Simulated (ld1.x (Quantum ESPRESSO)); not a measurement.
LDA (PZ) ultrasoft dataset for lawrencium, non-relativistic all-electron reference.

* Element: Lr (Z = 103)
* Generator: ld1.x (Quantum ESPRESSO) 7.5
* Type: ultrasoft
* Functional: LDA (PZ)
* Relativity: non-relativistic
* Frozen core: [Xe] 4f14 5d10
* Valence charge: 25
* Reference configuration: 5f14 6s2 6p6 6d0 7s2 7p1
* Partial waves: 6s (bound): rcut 2.10, rcutus 2.85 bohr; 7s (bound): rcut 2.10, rcutus 2.85 bohr; 6p (bound): rcut 2.10, rcutus 2.45 bohr; 7p (bound): rcut 2.10, rcutus 2.45 bohr; 6d (bound, empty): rcut 2.10, rcutus 2.25 bohr; 6d channel at 4.2 Ry: rcut 2.10, rcutus 2.25 bohr; 5f (bound): rcut 0.30, rcutus 0.35 bohr; 5f channel at -1.45 Ry: rcut 0.30, rcutus 0.35 bohr
* Local potential: all-electron potential smoothed inside 2.60 bohr (lloc = -1)
* Core correction: Bessel-smoothed model core, default radius (core density twice the valence density)
* Augmentation charge: PSQ, inside the norm-conserving radii

Problem. Does the generator finish with these settings?

Solution. No. ld1.x (Quantum ESPRESSO) 7.5 stopped with "compute_q_3bess: problem with the q_i coefficients": no Bessel wave vectors were found for the pseudised augmentation function at its matching radius. Before that it printed "qmax not found".

Time and hardware: the run behind this lasted 0.1 s of wall time on one thread (processor not recorded).
